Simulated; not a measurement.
`O[SiH2]C[SiH2]F` + H₂O → `O[SiH2]C[SiH2]O` + H–F  (formal hydrolysis of the Si–F bond)

Gas-phase electronic energies from the program, PBE0-D4/def2-TZVP geometries. CCSD(T)/CBS adds triple-zeta CCSD(T) − MP2 to the extrapolated MP2 energy (def2 sets, frozen cores). This one scheme is used for every species. Functionals use def2-TZVPP. B3LYP here is the variant with VWN-RPA as its local correlation; programs differ in this. One conformer a species, not always the lowest.

| level | ΔE (kJ/mol) | difference from CCSD(T)/CBS |
| --- | --- | --- |
| PBE-D4 | 28.0 | -3.1 |
| r2SCAN-D4 | 31.2 | 0.1 |
| PBE0-D4 | 27.7 | -3.4 |
| B3LYP-D4 | 30.6 | -0.5 |
| ωB97X-V | 31.8 | 0.7 |
| ωB97M-V | 30.6 | -0.5 |
| B2PLYP | 34.0 | 2.9 |
| PBE | 32.4 | 1.3 |
| r2SCAN | 32.3 | 1.2 |
| PBE0 | 31.4 | 0.3 |
| B3LYP | 37.6 | 6.5 |
| HF/def2-TZVPP | 43.0 | 11.9 |
| MP2/def2-TZVPP | 27.4 | -3.7 |
| SCS-MP2/def2-TZVPP | 31.6 | 0.5 |
| CCSD/def2-TZVPP | 31.4 | 0.3 |
| CCSD(T)/def2-TZVPP | 29.1 | -2.0 |
| HF/def2-QZVPP | 45.0 | 13.9 |
| MP2/def2-QZVPP | 29.2 | -1.9 |
| SCS-MP2/def2-QZVPP | 33.3 | 2.2 |
| HF/CBS(def2) | 45.3 | 14.2 |
| MP2/CBS(def2) | 29.4 | -1.7 |
| CCSD/CBS(def2) | 33.4 | 2.3 |
| CCSD(T)/CBS | 31.1 | 0 |

Largest T1 diagnostic among the species: 0.011.

In def2-TZVPP, CCSD(T) changes the Hartree–Fock value by −13.9 kJ/mol (the triples alone add −2.3 kJ/mol) and MP2 changes it by −15.6 kJ/mol. The D4 term adds −7.0 kJ/mol with B3LYP and −3.7 kJ/mol with PBE0; it sums over pairs of atoms, weighted by their polarisabilities, and B3LYP, whose exchange is more repulsive, gets the larger term.

CCSD(T)/CBS has its own doubt, a few kJ/mol and more with outer-core shells, so smaller differences from it don't rank the levels.

Wall-clock times of runs on species here (2 to 13 atoms): B97M-V/def2-TZVPP single point (2 runs), 0.45 to 0.55 s each on 2 threads; PBE0-D4/def2-TZVP relaxation (4 runs), 0.76 to 56 s each on 2 to 4 threads, plus one NVIDIA H100 GPU for one of the runs. They ran on AMD EPYC 7R13 or Arm Neoverse V1 (where recorded). Some hosts and some GPUs were shared with other jobs. The program was a development build.
